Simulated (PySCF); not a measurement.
Q: What does the GFN2-xTB structure of `c1ccc2cncn2c1` look like in three dimensions?

A: 
```
atom  x, y, z in Å
C1     1.9119    0.5373    0.0240
C2     1.7536   -0.8709   -0.0639
C3     0.5173   -1.4243   -0.0926
N4    -0.5805   -0.6203   -0.0369
C5    -1.9051   -0.8940   -0.0478
N6    -2.6293    0.1976    0.0223
C7    -1.7728    1.2317    0.0819
C8    -0.4666    0.7711    0.0479
C9     0.8182    1.3460    0.0792
H10    2.9075    0.9513    0.0465
H11    2.6247   -1.5043   -0.1082
H12    0.3375   -2.4867   -0.1586
H13   -2.3013   -1.8878   -0.1063
H14   -2.1219    2.2423    0.1446
H15    0.9023    2.4192    0.1460
```

Orientation and origin are arbitrary. Atoms count from 1 in this order. The 6-membered ring C1–C2–C3–N4–C8–C9 has internal angles of 118.8° to 121.6° (sum 720°, against 720° for a flat polygon); it is planar, 0.00 Å rms from its mean plane, widest ring torsion 0°. The 9 heavy atoms lie in one plane (0.001 Å rms). N4 (pyrrole-type nitrogen) is planar (angles 132.0°, 121.6° and 106.4°, sum 360.0°, 0.00 Å off the plane of its three neighbours). The 5 C–N bonds span 1.312 Å (C5–N6, aromatic) to 1.399 Å (N4–C8, aromatic), a spread of 0.087 Å.

Bonds between heavy atoms (Å): C1–C2 1.420, C2–C3 1.355, C3–N4 1.362, N4–C5 1.353, C5–N6 1.312, N6–C7 1.344, C7–C8 1.385, C8–C9 1.408, C1–C9 1.361, N4–C8 1.399.

Computed geometry: GFN2-xTB, gas phase.

Point group: Cs (tolerance 0.08 Å). No frequency check.

Cost: the B3LYP/pcJ-1 indirect spin-spin coupling run behind this (15 atoms in its input) took 47 s of wall time on one thread (processor not recorded).
